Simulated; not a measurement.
Relaxation of Se2Zn2 (start arrangement: rhombus, atoms in the order Zn-Se-Zn-Se). Method: PBE-D3(BJ)/def2-TZVP, restricted.

Input:
```yaml
crystal:
  periodic: [false, false, false]
  atoms:
    - { symbol: Zn, position_ang: [0.0, 1.1894, 0.0] }
    - { symbol: Se, position_ang: [2.0695, 0.0, 0.0] }
    - { symbol: Zn, position_ang: [0.0, -1.1894, 0.0] }
    - { symbol: Se, position_ang: [-2.0695, 0.0, 0.0] }
basis:
  gaussian: { orbitals: def2-TZVP }
hamiltonian:
  xc: pbe
  dispersion: d3bj
magnetization:
  spin_polarized: false
relax:
  f_tol: 0.004
  max_steps: 150
  escape_saddle: false
```

Output:

```
[...]
integrals: 0.19 GiB planned
1694 factors; their error is unknown
mean field: 0.95 GiB planned
mean field evaluation 1: about -227498.8157 eV, gradient 8.4e1 eV
mean field evaluation 2: about -227434.2912 eV, gradient 2.2e2 eV
mean field evaluation 4: about -227506.9451 eV, gradient 1.7e1 eV
mean field evaluation 8: about -227507.8652 eV, gradient 1.7e-1 eV
mean field evaluation 16: about -227507.7944 eV, gradient 5.8e-4 eV
mean field -227507.79444418 eV, -8360.7572355019 hartree, gradient 1.6e-5 eV, S^2 0.000000; 0 other end points of the search recorded, 0 dependent functions left out
the calculation of the forces begins
reference -227507.79448089 eV, -8360.7572368510 hartree; 64, 64 occupied and 128, 128 virtual orbitals, 1694 factors
relax step   1: F+E_penalty+E_count = -227507.96485395 eV  Δ(F+E_penalty+E_count) = +0.000e0 eV  max|allowed force component| = 5.057e-1 eV/Å  Δτ_max = 0.0000 Å  (31 SCF iters, accepted)
these checks for a lower state are left out or cut short: starts, cluster_reference, orbital_swaps, neighbouring_geometries, increment
integrals: 0.19 GiB planned
1694 factors; their error is unknown
mean field: 0.96 GiB planned
mean field -227507.82426559 eV, -8360.7583314186 hartree, gradient 1.4e-5 eV, S^2 0.000000; 0 other end points of the search recorded, 0 dependent functions left out
the calculation of the forces begins
reference -227507.82430237 eV, -8360.7583327702 hartree; 64, 64 occupied and 128, 128 virtual orbitals, 1694 factors
relax step   2: F+E_penalty+E_count = -227507.99583675 eV  Δ(F+E_penalty+E_count) = -3.098e-2 eV  max|allowed force component| = 2.323e-1 eV/Å  Δτ_max = 0.0354 Å  (32 SCF iters, accepted)
these checks for a lower state are left out or cut short: starts, cluster_reference, orbital_swaps, neighbouring_geometries, increment
integrals: 0.19 GiB planned
1694 factors; their error is unknown
mean field: 0.95 GiB planned
mean field evaluation 32: about -227507.8280 eV, gradient 1.9e-5 eV
mean field -227507.82795876 eV, -8360.7584671401 hartree, gradient 2.0e-5 eV, S^2 0.000000; 0 other end points of the search recorded, 0 dependent functions left out
the calculation of the forces begins
reference -227507.82799559 eV, -8360.7584684934 hartree; 64, 64 occupied and 128, 128 virtual orbitals, 1694 factors
relax step   3: F+E_penalty+E_count = -227507.99965383 eV  Δ(F+E_penalty+E_count) = -3.817e-3 eV  max|allowed force component| = 5.141e-2 eV/Å  Δτ_max = 0.0153 Å  (33 SCF iters, accepted)
these checks for a lower state are left out or cut short: starts, cluster_reference, orbital_swaps, neighbouring_geometries, increment
integrals: 0.19 GiB planned
1694 factors; their error is unknown
mean field: 0.95 GiB planned
mean field -227507.82830247 eV, -8360.7584797711 hartree, gradient 1.5e-5 eV, S^2 0.000000; 0 other end points of the search recorded, 0 dependent functions left out
the calculation of the forces begins
reference -227507.82833931 eV, -8360.7584811250 hartree; 64, 64 occupied and 128, 128 virtual orbitals, 1694 factors
relax step   4: F+E_penalty+E_count = -227507.99989505 eV  Δ(F+E_penalty+E_count) = -2.412e-4 eV  max|allowed force component| = 5.297e-3 eV/Å  Δτ_max = 0.0034 Å  (35 SCF iters, accepted)
these checks for a lower state are left out or cut short: starts, cluster_reference, orbital_swaps, neighbouring_geometries, increment
integrals: 0.19 GiB planned
1694 factors; their error is unknown
mean field: 0.95 GiB planned
mean field -227507.82829152 eV, -8360.7584793686 hartree, gradient 1.6e-5 eV, S^2 0.000000; 0 other end points of the search recorded, 0 dependent functions left out
the calculation of the forces begins
reference -227507.82832836 eV, -8360.7584807225 hartree; 64, 64 occupied and 128, 128 virtual orbitals, 1694 factors
relax step   5: F+E_penalty+E_count = -227507.99989747 eV  Δ(F+E_penalty+E_count) = -2.427e-6 eV  max|allowed force component| = 3.572e-4 eV/Å  Δτ_max = 0.0003 Å  (22 SCF iters, accepted)
integrals: 0.19 GiB planned
1694 factors; their error is unknown
mean field: 0.95 GiB planned
mean field evaluation 64: about -227507.8283 eV, gradient 1.0e-2 eV
mean field -227507.82829152 eV, -8360.7584793686 hartree, gradient 1.6e-5 eV, S^2 0.000000; 1 other end points of the search recorded, 0 dependent functions left out
the calculation of the forces begins
reference -227507.82832836 eV, -8360.7584807225 hartree; 64, 64 occupied and 128, 128 virtual orbitals, 1694 factors
Total energy: -227507.99993431 eV, -8360.7647871250 hartree
Atom 0 at    -0.000000     1.237463    -0.000000 Å, force     0.000000     0.000201    -0.000000 eV/Å
Atom 1 at     2.030285    -0.000000     0.000000 Å, force     0.000357     0.000000     0.000000 eV/Å
Atom 2 at    -0.000000    -1.237463    -0.000000 Å, force    -0.000000    -0.000201    -0.000000 eV/Å
Atom 3 at    -2.030285    -0.000000     0.000000 Å, force    -0.000357     0.000000     0.000000 eV/Å
Dipole moment:    -0.000000     0.000000    -0.000000 e Å
```

Vibrations at the relaxed geometry, end of the output:

```
these checks for a lower state are left out or cut short: stability, starts, cluster_reference, orbital_swaps, neighbouring_geometries, increment
integrals: 0.19 GiB planned
1694 factors; their error is unknown
mean field: 0.95 GiB planned
mean field -227507.82824617 eV, -8360.7584777020 hartree, gradient 2.6e-6 eV, S^2 0.000000; 0 other end points of the search recorded, 0 dependent functions left out
the calculation of the forces begins
reference -227507.82828301 eV, -8360.7584790558 hartree; 64, 64 occupied and 128, 128 virtual orbitals, 1694 factors
Total energy: -227507.99993431 eV, -8360.7647871250 hartree
Atom 0 at     0.000000     1.237463     0.000000 Å, force    -0.000000     0.000200    -0.000000 eV/Å
Atom 1 at     2.030285     0.000000     0.000000 Å, force     0.000356     0.000000    -0.000000 eV/Å
Atom 2 at     0.000000    -1.237463     0.000000 Å, force    -0.000000    -0.000200    -0.000000 eV/Å
Atom 3 at    -2.030285     0.000000     0.000000 Å, force    -0.000356    -0.000000     0.000000 eV/Å
Dipole moment:    -0.000000     0.000000     0.000000 e Å
Vibrations: 89.07 172.73 178.99 206.76 266.86 303.36 cm⁻¹, zero-point energy 0.075493 eV
```

Outcome: the network of the start is kept, and the end is planar, 5 bonds (2 Se with 2 neighbours, 2 Zn with 3 neighbours); minimum. The multiplicity was held at 1; other spin states were not compared, and one may lie lower. Bonds are judged by distance (1.2 times the sum of covalent radii, 1.32 for bridging hydrogen, 1.5 where pieces are held stiffly; atoms across a flat four-ring of two O, N, S or halogen bridges, and doubly bridged s-block atoms, are not joined).
